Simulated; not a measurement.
Values are calculated unless marked as measured or tabulated.
Species: the plutonium ion Pu28+. Configuration: [Kr] 4d10 4f14 5s2 5p4. Level of theory: Dirac Kohn-Sham, relativistic LDA (MacDonald-Vosko exchange, VWN5 correlation), spin-unpolarised, spherical densities, finite nucleus; open shells fill j = l - 1/2 first; Fermi nuclear charge, rms radius 5.8948 fm (a radial shooting solver on a logarithmic mesh with Libxc functionals). Some entries of the table are withheld. Estimate them.

orbital  occ.  eigenvalue (hartree)  <1/r> (bohr^-1)  <r^2> (bohr^2)
1s1/2       2                   (1)            126.5       0.0002491
2s1/2       2             -865.7396            32.16        0.003651
2p1/2       2             -837.7281            32.13             (2)
2p3/2       4             -683.6051            23.29             (3)
3s1/2       2             -240.6905            11.71         0.02355
3p1/2       2                   (4)            11.62         0.02107
3p3/2       4                   (5)            9.275         0.02711
3d3/2       4             -171.1449            9.188         0.02023
3d5/2       6             -163.8911            8.722         0.02183
4s1/2       2             -81.75568            5.060             (6)
4p1/2       2             -75.80773            4.958          0.1065
4p3/2       4             -66.18434            4.150          0.1323
4d3/2       4             -56.64438            3.987          0.1295
4d5/2       6             -54.85190            3.824          0.1374
4f5/2       6                   (7)            3.590          0.1253
4f7/2       8                   (8)            3.530          0.1289
5s1/2       2             -37.06299            2.435          0.4032
5p1/2       2                   (9)            2.353          0.4217
5p3/2       2                  (10)            2.079          0.4991

Answer. 
(1) 1s1/2 eigenvalue (hartree): -4471.560
(2) 2p1/2 <r^2> (bohr^2): 0.002501
(3) 2p3/2 <r^2> (bohr^2): 0.003659
(4) 3p1/2 eigenvalue (hartree): -227.7196
(5) 3p3/2 eigenvalue (hartree): -191.8648
(6) 4s1/2 <r^2> (bohr^2): 0.1075
(7) 4f5/2 eigenvalue (hartree): -42.25227
(8) 4f7/2 eigenvalue (hartree): -41.76213
(9) 5p1/2 eigenvalue (hartree): -34.53173
(10) 5p3/2 eigenvalue (hartree): -31.61070

The run behind this took 0.13 s (wall time) on one thread (processor not recorded).
